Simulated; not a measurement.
Two structures of CH9AlAsN, closed shell, reached by relaxing down either side of one saddle point (PBE0-D4/def2-TZVP). Energies are electronic, without zero-point energy. Program: an electronic-structure code. Basis: def2-TZVPP and def2-QZVPP. Cores are frozen in the correlated methods. Filled d shells of the heavier atoms are correlated. The def2 sets are not built for correlating such inner shells, so the correlated values are less sure here. Extrapolation: Hartree–Fock as exp(−7.88 √X), correlation as X^−2.97. First:

```tsv
atom	x (Å)	y (Å)	z (Å)
Al1	-0.6542	0.6926	0.3639
H2	-2.0070	0.9216	-0.4369
C3	1.0939	1.3286	-0.2262
N4	-0.8194	-0.0316	1.9763
H5	-0.8347	-1.0157	-2.1702
As6	-0.1649	-2.2750	-1.6387
H7	1.1946	1.2925	-1.3142
H8	1.9117	0.7453	0.2063
H9	1.2462	2.3710	0.0746
H10	-0.0618	-0.2170	2.6133
H11	-1.6928	-0.3256	2.3825
H12	-0.4190	-1.8682	-0.1876
H13	1.2073	-1.6185	-1.6432
```

Second:

```
atom    x (Å)    y (Å)    z (Å)
 Al1   0.1330  -0.2105   0.1874
  H2  -2.1564   1.0863  -0.7240
  C3   1.2512   1.3109  -0.2992
  N4  -0.7637  -0.2000   1.7155
  H5  -1.9271   1.1146  -1.4363
 As6  -0.1257  -2.1596  -1.2563
  H7   1.1504   1.5593  -1.3597
  H8   2.3087   1.0871  -0.1254
  H9   1.0042   2.2046   0.2806
 H10  -0.7653   0.5599   2.3770
 H11  -1.3168  -0.9653   2.0652
 H12  -0.1811  -3.0948  -0.0549
 H13   1.3886  -2.2926  -1.3699
```

**Question.** Which bonds change from the first to the second?

**Answer.** CH₆AlN ([CH3][AlH][NH2]) + AsH₃ → CH₇AlAsN ([CH3][Al]([NH2])[AsH2]) + H₂; bonds formed: Al1–As6, H2–H5; bonds broken: Al1–H2, H5–As6.

**Question.** Give the saddle point's structure and its height above each. (An estimate is asked for; the value comes from the calculation.)

**Answer.** The calculation gives: 1.077 eV above the first and 1.483 eV above the second (CCSD(T) at an estimated basis limit (MP2 extrapolated from triple and quadruple zeta, plus CCSD(T) − MP2 in triple zeta)).
Al1  (-0.291, 0.292, 0.165)
H2  (-1.707, 0.600, -0.766)
C3  (1.181, 1.436, -0.374)
N4  (-0.749, -0.157, 1.816)
H5  (-1.248, -0.289, -1.166)
As6  (-0.166, -1.805, -1.610)
H7  (1.241, 1.509, -1.463)
H8  (2.136, 1.036, -0.021)
H9  (1.078, 2.448, 0.025)
H10  (-0.104, -0.131, 2.590)
H11  (-1.588, -0.643, 2.083)
H12  (-0.862, -2.644, -0.547)
H13  (1.078, -1.651, -0.732)
(Å)

No T1 diagnostic of these runs exceeds 0.012.

Labels in which every atom is bracketed show which atoms are joined, not bond orders.

For scale, one of the runs: CCSD(T)/def2-TZVPP, 278 basis functions, launched by `dft run in.yaml --threads 8 --pin off --events-out ev --progress --plain --max-ram 19148MiB`. Hardware: 8 CPU threads of an AMD EPYC 7B13, shared host. Wall time 100 s; peak host memory 7.7 GiB.
